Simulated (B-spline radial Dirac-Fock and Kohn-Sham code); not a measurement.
# Binding energies of Am¹⁸⁺

System: the Am¹⁸⁺ ion in the configuration [Xe] 4f14 5d9; nuclear rms radius 5.9048 fm (A = 243).

The run's input, task.json:

```json
{"items": [{
  "Z": 95,
  "q": 18,
  "cfg": [[1, 0, 2], [2, 0, 2], [2, 1, 6], [3, 0, 2], [3, 1, 6], [3, 2, 10], [4, 0, 2], [4, 1, 6], [4, 2, 10], [4, 3, 14], [5, 0, 2], [5, 1, 6], [5, 2, 9]],
  "A": 243,
  "rrms": 5.9048,
  "do": ["binding"]
}]}
```

Launch: `python xray_run.py task.json out`

These are calculated numbers from a radial atomic solver; the model is Dirac-Fock ΔSCF + Breit + QED. The model has no electron correlation. Energies are counted from the vacuum level. Not every subshell is listed.

All terms are in eV, carry their sign (relaxation lowers the binding energy) and add up to the binding energy; ⟨r⟩ is the mean radius of the orbital in the initial state.

| subshell | −ε (Koopmans) | relaxation | Breit | QED | binding energy | ⟨r⟩ (bohr) |
| --- | --- | --- | --- | --- | --- | --- |
| 1s | 126273.9 | -98.73 | -537.02 | -287.49 | 125350.7 | 0.013 |
| 2s | 24365.0 | -55.66 | -67.85 | -48.58 | 24192.9 | 0.054 |
| 2p1/2 | 23508.9 | -61.72 | -112.33 | -4.57 | 23330.3 | 0.043 |
| 2p3/2 | 19009.7 | -55.00 | -58.49 | -6.52 | 18889.7 | 0.054 |
| 3s | 6572.0 | -28.17 | -13.68 | -11.42 | 6518.8 | 0.140 |
| 3p1/2 | 6182.4 | -29.83 | -22.98 | -1.43 | 6128.2 | 0.131 |
| 3p3/2 | 5126.4 | -26.21 | -11.19 | -1.78 | 5087.3 | 0.150 |
| 3d3/2 | 4517.2 | -29.96 | -10.03 | 0.76 | 4478.0 | 0.130 |
| 4s | 2016.1 | -9.72 | -3.28 | -3.08 | 2000.1 | 0.303 |
| 4p1/2 | 1837.6 | -9.92 | -5.58 | -0.32 | 1821.7 | 0.301 |
| 4p3/2 | 1553.3 | -8.18 | -2.36 | -0.43 | 1542.3 | 0.337 |
| 4d3/2 | 1269.4 | -8.49 | -1.81 | 0.22 | 1259.3 | 0.332 |
| 4f5/2 | 842.8 | -8.95 | -0.16 | 0.21 | 833.8 | 0.329 |
| 4f7/2 | 828.9 | -8.68 | 0.21 | 0.16 | ? | 0.334 |
| 5s | 730.9 | -1.74 | -0.85 | -0.82 | 727.5 | 0.620 |
| 5p1/2 | 655.8 | -1.66 | -1.38 | -0.07 | 652.7 | 0.639 |
| 5p3/2 | 581.9 | -1.26 | -0.55 | -0.10 | 580.0 | 0.703 |
| 5d | 458.9 | -1.03 | -0.23 | 0.04 | 457.6 | 0.775 |

**Question.** Which binding energy belongs in the row of 4f7/2?

**Answer.** 820.6 eV, the sum of the terms in that row (to rounding).

For the deepest level, K (1s), the Breit terms make up -0.428 % of the binding energy, QED -0.229 % and orbital relaxation -0.079 %.

Going to the tabulated ground configuration of the next ion removes an electron from O4,5 (5d), computed at 457.6 eV. NIST lists 451 ± 3 eV as the ionisation energy of this species (theoretical), -6.63 eV from the computed value. Where a p, d or f shell is open in either ion the computed value averages over both j values and all terms, while the table refers to the lowest levels; that difference holds spin-orbit splitting (largest in heavy or highly charged ions), term energies where several electrons share open shells, and correlation, and it can reach 10 % or more.
